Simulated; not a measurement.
Series: Ge29H36 with surface Ge-H replaced by Ge-Cl. Gas-phase values, no solvent. Each species was relaxed from one start; no search for lower structures was made at this level.

Calculation: PBE-D3(BJ)/def2-SVP.

```csv
species,HOMO–LUMO gap (eV),dipole moment (D)
0 of 12 monohydride sites (Ge29H36 nanodot),3.88,0.00
"1 of 12 monohydride sites (Ge29H35(Cl)1 nanodot, groups spread as far apart as possible)",3.57,1.97
"4 of 12 monohydride sites (Ge29H32(Cl)4 nanodot, groups spread as far apart as possible)",3.33,0.00
"6 of 12 monohydride sites (Ge29H30(Cl)6 nanodot, groups spread as far apart as possible)",3.13,2.31
"9 of 12 monohydride sites (Ge29H27(Cl)9 nanodot, groups spread as far apart as possible)",2.76,3.52
"12 of 12 monohydride sites (Ge29H24(Cl)12 nanodot, groups spread as far apart as possible)",2.57,0.00
```
